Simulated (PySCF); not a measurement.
Working with the constants of ThC

M06-L constants of ThC, triplet, about 0.3 electrons in the 5f shell (Mulliken) (PySCF, spin-free X2C with a Gaussian nucleus, basis sets Th ANO-RCC-VDZP, C ANO-RCC-VDZP; masses 232.0380 and 12.0000 u):

| Quantity | Value |
| --- | --- |
| ωe | 848.1 cm⁻¹ |
| ωexe | 3.13 cm⁻¹ |
| Be | 0.37952 cm⁻¹ |
| αe | 0.00185 cm⁻¹ |
| De to Th (6d2 7s2) + C | 5.11 eV |

Q: What force constant and bond length do these constants imply?

A: Reduced mass μred = 11.410 u; k = 5.8918×10⁻⁷·μred·ωe² (u, cm⁻¹, mdyn/Å) = 4.84 mdyn/Å; Re = √(16.8576/(μred·Be)) (u, cm⁻¹, Å) = 1.973 Å.

Q: Estimate the centrifugal constant D from the Kratzer relation and find the Dunham coefficient a1.

A: D = 4Be³/ωe² = 3.04e-07 cm⁻¹; a1 = −1 − αeωe/(6Be²) = -2.82.

These are scalar-relativistic numbers at best; spin–orbit coupling would shift them, the dissociation energy most. With d or f electrons several states lie close, and the lowest PBE0 determinant need not be the measured ground state.
